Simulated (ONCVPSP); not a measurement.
## Cutoff test, boron, ONCV

```
Element                 : B (Z = 5)
Generator               : ONCVPSP 4.0.1
Type                    : optimised norm-conserving Vanderbilt (ONCV)
Functional              : LDA (Perdew-Wang 92)
Relativity              : scalar-relativistic
Frozen core             : [He]
Valence charge          : 3
Reference configuration : 2s1.75 2p1.25
Partial waves           : 2s: rc 1.45 bohr, ncon 4, nbas 8, qcut 4.9 1/bohr, 2 projectors, debl 1.7 Ha; 2p: rc 1.90 bohr, ncon 4, nbas 8, qcut 4.6 1/bohr, 2 projectors, debl 3.5 Ha; d scattering state at 0.02 Ha: rc 1.60 bohr, ncon 5, nbas 10, qcut 6.6 1/bohr, 2 projectors, debl 1 Ha
Local potential         : polynomial inside 0.90 bohr (lpopt 5, dvloc0 2 Ha)
Core correction         : Teter function, fcfact 3, rcfact 1.35
```

Task: For each optimised wave give the share of its norm inside rc, the residual kinetic energy above qcut (Ha) and the cutoffs (Ha) for errors of 10, 1, 0.1 and 0.01 mHa per electron.

Result:

```json
{"wave": "2s", "norm inside rc": "0.310", "residual KE": "4.4e-04", "10 mHa": "6.2", "1 mHa": "10.5", "0.1 mHa": "36.4", "0.01 mHa": "78.5"}
{"wave": "s projector 2", "norm inside rc": "0.099", "residual KE": "7.7e-04", "10 mHa": "7.1", "1 mHa": "11.5", "0.1 mHa": "24.1", "0.01 mHa": "68.8"}
{"wave": "2p", "norm inside rc": "0.453", "residual KE": "7.3e-04", "10 mHa": "7.0", "1 mHa": "10.2", "0.1 mHa": "43.0", "0.01 mHa": "57.1"}
{"wave": "p projector 2", "norm inside rc": "0.161", "residual KE": "2.9e-02", "10 mHa": "13.4", "1 mHa": "59.6", "0.1 mHa": "74.5", "0.01 mHa": "91.8"}
{"wave": "d projector 1", "norm inside rc": "0.000", "residual KE": "1.7e-04", "10 mHa": "0.0", "1 mHa": "0.1", "0.1 mHa": "136.2", "0.01 mHa": "not reached"}
{"wave": "d projector 2", "norm inside rc": "0.082", "residual KE": "4.6e-06", "10 mHa": "4.4", "1 mHa": "9.0", "0.1 mHa": "14.3", "0.01 mHa": "19.5"}
```

The occupied waves need 10 Ha and 43 Ha for 1 and 0.1 mHa. Rows with under 1 % of the norm inside rc give no meaningful cutoff. The cutoffs count occupied waves only; projector 2 of the p channel, the hardest unoccupied one, needs 60 Ha at the loose tolerance.

Time and hardware: the ONCVPSP run behind this took 3.3 s (wall time) on one thread (processor not recorded).
